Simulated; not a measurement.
`C[CH2][GaH][SeH]` + `COCF` → `[GaH2][SeH]` + `CCCOCF`  (formal exchange of groups at a Ga–C bond)

Isolated molecules relaxed with PBE0-D4/def2-TZVP; ΔE leaves out vibrations. CCSD(T)/CBS adds triple-zeta CCSD(T) − MP2 to the extrapolated MP2 energy (def2 sets, frozen cores). DFT in def2-TZVPP. For Ga, Se outer-core shells are correlated without core-valence functions, which leaves a few kJ/mol of doubt a bond. Scalar relativity is left out up to krypton. Each species was taken in one conformer, which may not be the lowest.

CCSD(T)/CBS gives +5.1 kcal/mol.

Question: Another level gave +4.4 kcal/mol. Which?
A. PBE-D4/def2-TZVPP
B. HF/def2-TZVPP
C. MP2/def2-TZVPP
D. ωB97M-V/def2-TZVPP

Answer: A. PBE-D4 4.4, MP2/def2-TZVPP 5.4, ωB97M-V 3.3, HF/def2-TZVPP 1.4 kcal/mol.

Largest T1 diagnostic among the species: 0.012.

In def2-TZVPP, CCSD(T) changes the Hartree–Fock value by +2.8 kcal/mol (the triples alone add +0.3 kcal/mol) and MP2 changes it by +4.0 kcal/mol.

CCSD(T)/CBS has its own doubt, a few kJ/mol and more with outer-core shells, so smaller differences from it don't rank the levels.

Wall times of runs on species here: PBE0-D4/def2-TZVP vibrational analysis (2 runs), 51 to 52 s each. They ran on 2 to 4 threads of Arm Neoverse V1 (where recorded). Some shared hosts; development build.
